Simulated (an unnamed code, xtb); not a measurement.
**CH2Cl2FIn: which of two conformers lies lower**

Structure a is `[F][In]([Cl])[CH2]Cl`, a singlet and structure b is `[F][In]([Cl])[CH2]Cl`, a singlet. Both are isolated molecules in the gas phase, relaxed with PBE0-D3(BJ)/def2-SVP.

a (Å):

| atom | x (Å) | y (Å) | z (Å) |
| --- | --- | --- | --- |
| C | 0.4848 | 0.3617 | 0.8574 |
| Cl | -1.8882 | 2.3151 | -1.7618 |
| Cl | -0.2764 | 1.3774 | 2.0947 |
| F | -0.0141 | -0.5984 | -2.5489 |
| In | -0.4127 | 0.6415 | -1.0862 |
| H | 0.3853 | -0.6946 | 1.1409 |
| H | 1.5525 | 0.6112 | 0.7906 |

b (Å):

```json
{"atom": "C", "x (Å)": "-0.4673", "y (Å)": "2.3011", "z (Å)": "1.5373"}
{"atom": "Cl", "x (Å)": "0.0469", "y (Å)": "0.3102", "z (Å)": "-1.9354"}
{"atom": "Cl", "x (Å)": "0.7836", "y (Å)": "1.2476", "z (Å)": "2.2255"}
{"atom": "F", "x (Å)": "-2.9600", "y (Å)": "1.9594", "z (Å)": "-1.0011"}
{"atom": "In", "x (Å)": "-1.1432", "y (Å)": "1.5749", "z (Å)": "-0.3798"}
{"atom": "H", "x (Å)": "-1.3248", "y (Å)": "2.3440", "z (Å)": "2.2217"}
{"atom": "H", "x (Å)": "-0.0576", "y (Å)": "3.3125", "z (Å)": "1.4128"}
```

Question: Estimate E(b) − E(a) at the level CCSD(T)/def2-SVP + ΔMP2/def2-TZVPP.

Answer: Too close to call at this level: CCSD(T)/def2-SVP + ΔMP2/def2-TZVPP gives E(b) − E(a) = −0.02 kcal/mol.

The same difference at several levels:

```json
{"level": "PBE0-D3(BJ)/def2-SVP", "geometry": "PBE0-D3(BJ)/def2-SVP", "E(b) − E(a) (kcal/mol)": "0.00", "departure from the last row (kcal/mol)": "+0.02", "job, with rough time for the two": "optimisation, 62 s"}
{"level": "HF/def2-SVP", "geometry": "PBE0-D3(BJ)/def2-SVP", "E(b) − E(a) (kcal/mol)": "−0.06", "departure from the last row (kcal/mol)": "−0.04", "job, with rough time for the two": "part of the CCSD(T) run"}
{"level": "MP2/def2-SVP", "geometry": "PBE0-D3(BJ)/def2-SVP", "E(b) − E(a) (kcal/mol)": "−0.01", "departure from the last row (kcal/mol)": "+0.01", "job, with rough time for the two": "part of the CCSD(T) run"}
{"level": "CCSD(T)/def2-SVP", "geometry": "PBE0-D3(BJ)/def2-SVP", "E(b) − E(a) (kcal/mol)": "−0.02", "departure from the last row (kcal/mol)": "0.00", "job, with rough time for the two": "single point"}
{"level": "CCSD(T)/def2-SVP + ΔMP2/def2-TZVPP", "geometry": "PBE0-D3(BJ)/def2-SVP", "E(b) − E(a) (kcal/mol)": "−0.02", "departure from the last row (kcal/mol)": "", "job, with rough time for the two": "single point, 44 s"}
```

The largest departure from CCSD(T)/def2-SVP + ΔMP2/def2-TZVPP is that of HF/def2-SVP, 0.04 kcal/mol. A small imaginary or near-zero mode remains, so no thermal terms are given. Levels run at GFN2-xTB geometries aren't shown. The last row adds to CCSD(T) the change of the MP2 difference between the two basis sets, here 0.00 kcal/mol.

The correlated steps freeze 16 core orbitals; the filled d shell of In is correlated, in a basis made for valence electrons. Atoms past krypton carry core potentials in the def2 sets and no spin–orbit term is included. Run with the unnamed code; the last row on 1 thread of Intel(R) Xeon(R) Platinum 8488C (Sapphire Rapids) on a shared host.

Run times: on one thread of Intel Xeon Platinum 8488C (Sapphire Rapids). The machines were shared with other jobs. The unnamed code was a development build.
